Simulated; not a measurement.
Species: Rf IV. Configuration: [Rn] 5f14 7s1.

Calculated with a radial shooting solver on a logarithmic mesh with Libxc functionals: scalar-relativistic Kohn-Sham, LDA (Slater exchange, Perdew-Wang correlation), spin-polarised, spherical densities, finite nucleus; open shells are filled with parallel spins first (spin-orbit coupling, left out, can overturn this in heavy ions); Fermi nuclear charge, rms radius 5.95 fm (estimated from 0.836 A^(1/3) + 0.57 fm).

Energy parts (eV):
total: -1046034.18
kinetic: 1307744.92
electron-nucleus: -2717051.71
Hartree: 378885.03
exchange-correlation: -15612.41

Orbitals (lengths in bohr, moments of r in powers of bohr; r(90%) holds 90 % of the orbital's charge):
orbital  occ.  eigenvalue (eV)      <r>  r(90%)
1s up       1        -157561.3  0.01125  0.0212
1s down     1        -157561.3  0.01125  0.0212
2s up       1        -30986.64  0.04715  0.0742
2s down     1        -30986.63  0.04715  0.0742
2p up       3        -24435.95  0.04577  0.0752
2p down     3        -24435.94  0.04577  0.0752
3s up       1        -8140.896   0.1222   0.180
3s down     1        -8140.889   0.1222   0.180
3p up       3        -6370.732   0.1295   0.194
3p down     3        -6370.725   0.1295   0.194
3d up       5        -5118.223   0.1187   0.184
3d down     5        -5118.217   0.1187   0.184
4s up       1        -2238.348   0.2617   0.374
4s down     1        -2238.337   0.2617   0.374
4p up       3        -1663.277   0.2878   0.415
4p down     3        -1663.265   0.2878   0.415
4d up       5        -1186.236   0.2971   0.438
4d down     5        -1186.223   0.2971   0.438
4f up       7        -716.0800   0.2851   0.436
4f down     7        -716.0682   0.2851   0.436
5s up       1        -552.4789   0.5249   0.739
5s down     1        -552.4625   0.5249   0.739
5p up       3        -364.9860   0.5996   0.851
5p down     3        -364.9665   0.5995   0.851
5d up       5        -198.0857   0.6881   0.997
5d down     5        -198.0579   0.6881   0.997
6s up       1        -106.1079    1.138    1.61
6s down     1        -106.0272    1.137    1.61
6p up       3         -61.8764    1.436    2.07
6p down     3         -61.6635    1.431    2.06
5f up       7         -46.2270   0.9349    1.47
5f down     7         -46.1586   0.9329    1.46
7s up       1         -28.8109    2.682    3.78
7s down     0         -27.8228    2.683    3.80
6d up       0         -27.5570    2.124    3.15
6d down     0         -26.8862    2.101    3.12
7p up       0         -19.8297    3.401    4.79
7p down     0         -18.9533    3.458    4.89
6f up       0         -10.3787    4.295    6.30
6f down     0          -9.7667    4.528    6.66

The highest occupied level is 7s up at -28.811 eV. Summed over all electrons, <r^2> = 51.12 bohr^2, which gives a Langevin (diamagnetic) susceptibility term of -40.5 x 10^-6 cm^3/mol.

Run time: the run behind this took 22 s of wall time on one thread (processor not recorded).
